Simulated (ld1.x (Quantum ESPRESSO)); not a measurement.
## Scattering properties, TM potential for francium

```
Element                 : Fr
Generator               : ld1.x (Quantum ESPRESSO) 7.5
Type                    : norm-conserving Troullier–Martins (Kleinman–Bylander form)
Functional              : PBE
Relativity              : fully relativistic
Frozen core             : [Xe] 4f14 5d10 6s2
Valence charge          : 7
Reference configuration : 6p6 7s1 7p0
Partial waves           : 7s (bound): rc 3.15 bohr; 6p (bound): rc 2.50 bohr; 6d channel at 0.25 Ry: rc 3.45 bohr
Local potential         : all-electron potential smoothed inside 2.40 bohr (lloc = -1)
Core correction         : a·sin(br)/r model core inside 1.40 bohr
```

Open shells are filled in proportion to 2j + 1 (rel_dist='average').

The phase is arctan(r·u′/u) with u = r·R(r), unwrapped; energies in Ry, scanned from -3 to 5 Ry. A pole is an energy at which the radial function vanishes at the test radius. The pseudo phase is shifted by a multiple of π to meet the all-electron one at the reference energy, and phase errors are pseudo minus all-electron; the curves can meet again beyond the range given. Levels narrower than the energy grid can be missing from the lists of poles.

```
channel  radius (bohr)  reference energy (Ry)  poles, all-electron      poles, pseudo  unbroken range about the reference energy with phases within 0.05 rad  phase error 1 Ry above the reference energy (rad)
      s           3.77                  -0.16          -2.04, 1.62  -2.35, 0.81, 2.67                                                            -1.9 to 0.1                                             -0.207
   p1/2           3.77                  -1.14          -1.04, 2.40        -1.04, 2.25                                                              below 0.5                                             -0.003
   p3/2           3.77                  -0.81          -0.62, 2.92        -0.62, 2.55                                                              below 0.7                                             -0.006
   d3/2           3.77                   0.25           0.80, 4.56         0.79, 3.71                                                              below 1.7                                             -0.010
   d5/2           3.77                   0.25           0.88, 4.70         0.86, 3.68                                                              below 1.7                                             -0.011
```

Note: ghost state, extra bound levels that the all-electron valence spectrum of the same l lacks: s at -32.3 eV. A true bound ghost makes a file unfit for plane-wave use.

Phases in the d3/2 channel:

```
E (Ry)  all-electron  pseudo
 -3.00         1.415   1.415
 -2.76         1.408   1.408
 -2.52         1.400   1.400
 -2.28         1.391   1.390
 -2.04         1.379   1.379
 -1.80         1.366   1.365
 -1.56         1.349   1.349
 -1.32         1.327   1.326
 -1.08         1.297   1.296
 -0.84         1.253   1.252
 -0.60         1.179   1.178
 -0.36         1.031   1.029
 -0.12         0.592   0.589
  0.12        -0.679  -0.680
  0.36        -1.295  -1.296
  0.60        -1.487  -1.489
  0.84        -1.584  -1.587
  1.08        -1.652  -1.658
  1.32        -1.714  -1.726
  1.56        -1.784  -1.811
  1.80        -1.884  -1.952
  2.04        -2.070  -2.307
  2.28        -2.554  -3.436
  2.52        -3.624  -4.229
  2.76        -4.211  -4.465
  3.00        -4.422  -4.570
  3.24        -4.523  -4.632
  3.48        -4.584  -4.677
  3.72        -4.625  -4.714
  3.96        -4.656  -4.748
  4.20        -4.681  -4.785
  4.44        -4.702  -4.830
  4.68        -4.722  -4.898
  4.92        -4.740  -5.030
```

Run time: the run behind this took 1.9 s of wall time on one thread (processor not recorded).
